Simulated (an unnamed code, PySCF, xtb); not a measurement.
Energy difference 2 R1 → P1, each structure at its B3LYP-D3(BJ)/def2-SVP stationary point, reached from a drawn start (curvature not checked).
R1: Cl3Ga (SMILES [Cl][Ga]([Cl])[Cl]), charge 0, multiplicity 1.
P1, Cl6Ga2 (SMILES [Cl][Ga-]1([Cl])[Cl+][Ga-]([Cl])([Cl])[Cl+]1) (charge 0, multiplicity 1, Z-matrix in Å and degrees):
```
Ga
Cl 1 2.1374
Cl 1 2.1374 2 124.09
Cl 1 2.3549 2 109.29 3 -131.26
Ga 4 2.3549 1 89.60 2 -110.63
Cl 5 2.1374 4 109.29 1 110.63
Cl 5 2.1374 6 124.09 4 -131.26
Cl 1 2.3549 2 109.29 4 -97.48
```

```json
[
 {"level": "GFN1-xTB", "reaction energy (kJ/mol)": "-112.2", "minus CCSD(T)/def2-TZVPP": "-8.2"},
 {"level": "PBE-D3(BJ)/def2-TZVPP", "reaction energy (kJ/mol)": "-101.5", "minus CCSD(T)/def2-TZVPP": "2.4"},
 {"level": "BLYP/def2-TZVPP", "reaction energy (kJ/mol)": "-54.9", "minus CCSD(T)/def2-TZVPP": "49.0"},
 {"level": "BLYP-D3(BJ)/def2-TZVPP", "reaction energy (kJ/mol)": "-96.1", "minus CCSD(T)/def2-TZVPP": "7.8"},
 {"level": "BLYP-D4/def2-TZVPP", "reaction energy (kJ/mol)": "-99.8", "minus CCSD(T)/def2-TZVPP": "4.2"},
 {"level": "r2SCAN/def2-TZVPP", "reaction energy (kJ/mol)": "-103.9", "minus CCSD(T)/def2-TZVPP": "0.0"},
 {"level": "r2SCAN-D4/def2-TZVPP", "reaction energy (kJ/mol)": "-110.1", "minus CCSD(T)/def2-TZVPP": "-6.2"},
 {"level": "B3LYP-D3(BJ)/def2-TZVPP", "reaction energy (kJ/mol)": "-101.7", "minus CCSD(T)/def2-TZVPP": "2.2"},
 {"level": "wB97X-V/def2-TZVPP", "reaction energy (kJ/mol)": "-104.5", "minus CCSD(T)/def2-TZVPP": "-0.6"},
 {"level": "wB97M-V/def2-TZVPP", "reaction energy (kJ/mol)": "-106.5", "minus CCSD(T)/def2-TZVPP": "-2.5"},
 {"level": "MP2/def2-SVP", "reaction energy (kJ/mol)": "-120.0", "minus CCSD(T)/def2-TZVPP": "-16.0"},
 {"level": "MP2/def2-QZVPP", "reaction energy (kJ/mol)": "-110.6", "minus CCSD(T)/def2-TZVPP": "-6.7"},
 {"level": "CCSD/def2-TZVPP", "reaction energy (kJ/mol)": "-96.4", "minus CCSD(T)/def2-TZVPP": "7.5"},
 {"level": "CCSD(T)/def2-TZVPP", "reaction energy (kJ/mol)": "-103.9", "minus CCSD(T)/def2-TZVPP": "0.0"}
]
```

 The comparison column counts from a level with limits of its own.

P less R. No zero-point or thermal terms; no spin–orbit coupling.

Correlated levels freeze the cores. In cc and def2 sets filled d and f shells under p-block atoms count as core.

Run with the unnamed code; PySCF for the D3/D4 terms; xtb for the GFN methods. All values are computed, each at the level named.
